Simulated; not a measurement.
Problem. The mean radii <r> (bohr) of the occupied orbitals of an atom or ion are listed with their occupations. Method: non-relativistic Kohn-Sham, LDA (Slater exchange, Perdew-Wang correlation), spin-unpolarised, spherical densities, point nucleus; computed with a radial shooting solver on a logarithmic mesh with Libxc functionals.

| orbital | occ. | <r> |
|---|---|---|
| 1s | 2 | 0.01681 |
| 2s | 2 | 0.07000 |
| 2p | 6 | 0.05901 |
| 3s | 2 | 0.1675 |
| 3p | 6 | 0.1580 |
| 3d | 5 | 0.1359 |

Name the element and its charge.

Solution. Z = 90, thorium, charge +67: Th67+ in [Ar] 3d5. The 1s radius gives Z: for a bare nucleus <r> = 1.5/Z, 0.01667 bohr for Z = 90, and screening makes it slightly larger (0.01681 here). The occupations add up to 23, and the charge is Z minus that.

Run time: the run behind this took 0.05 s of wall time on one thread (processor not recorded).
